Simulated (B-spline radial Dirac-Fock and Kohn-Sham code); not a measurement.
## Scattering functions of Es¹¹⁺

System: einsteinium as Es¹¹⁺ in the configuration [Xe] 4f14 5d10 5f6 6s2 6p2.

Input file task.json (cfg lists n, l and occupation; rrms is the nuclear radius in fm):

```json
{"items": [{
  "Z": 99,
  "q": 11,
  "cfg": [[1, 0, 2], [2, 0, 2], [2, 1, 6], [3, 0, 2], [3, 1, 6], [3, 2, 10], [4, 0, 2], [4, 1, 6], [4, 2, 10], [4, 3, 14], [5, 0, 2], [5, 1, 6], [5, 2, 10], [5, 3, 6], [6, 0, 2], [6, 1, 2]],
  "A": 252,
  "rrms": 5.8505,
  "do": ["scatter"],
  "s": [0.0, 0.05, 0.1, 0.15, 0.2, 0.25, 0.3, 0.35, 0.4, 0.45, 0.5, 0.6, 0.7, 0.8, 0.9, 1.0, 1.1, 1.2, 1.4, 1.6, 1.8, 2.0, 2.5, 3.0, 3.5, 4.0, 5.0, 6.0],
  "pz": [0, 0.1, 0.2, 0.3, 0.4, 0.5, 0.6, 0.8, 1.0, 1.2, 1.4, 1.6, 1.8, 2.0, 2.5, 3.0, 4.0, 5.0, 7.0, 10.0, 15.0, 20.0, 30.0, 40.0, 60.0, 100.0],
  "hv_scatter": [2000, 5000, 8047.8, 10000, 17479.3, 20000, 200000, 500000]
}]}
```

Run with: `python xray_run.py task.json out`

Level of theory: relativistic Hartree-Fock (Dirac-Fock) wave functions, averaged over the configuration; a radial atomic solver. f₀ is the Fourier transform of the spherical electron density, S the Waller-Hartree incoherent function, and s = sin θ/λ.

| s (Å⁻¹) | f₀ | S |
| --- | --- | --- |
| 0 | 88.000 | 0.000 |
| 0.05 | 87.516 | 0.469 |
| 0.1 | 86.105 | 1.789 |
| 0.15 | 83.882 | 3.731 |
| 0.2 | 81.013 | 6.015 |
| 0.25 | 77.694 | 8.395 |
| 0.3 | 74.119 | 10.715 |
| 0.35 | 70.461 | 12.909 |
| 0.4 | 66.854 | 14.971 |
| 0.45 | 63.396 | 16.929 |
| 0.5 | 60.144 | 18.812 |
| 0.6 | 54.346 | 22.431 |
| 0.7 | 49.458 | 25.882 |
| 0.8 | 45.337 | 29.143 |
| 0.9 | 41.823 | 32.206 |
| 1 | 38.777 | 35.082 |
| 1.1 | 36.088 | 37.774 |
| 1.2 | 33.671 | 40.261 |
| 1.4 | 29.421 | 44.568 |
| 1.6 | 25.758 | 48.079 |
| 1.8 | 22.618 | 51.054 |
| 2 | 20.013 | 53.708 |
| 2.5 | 15.661 | 59.528 |
| 3 | 13.309 | 64.410 |
| 3.5 | 11.634 | 68.275 |
| 4 | 10.082 | 71.211 |
| 5 | 7.414 | 75.296 |
| 6 | 5.776 | 78.101 |

f₀ starts at the number of electrons, 88, and has fallen to half at s ≈ 0.84 Å⁻¹. The sum of ⟨r²⟩ over the electrons is 26.44 bohr².

Values without a named source are computed, but for edge energies of neutral atoms, which are taken from tables.
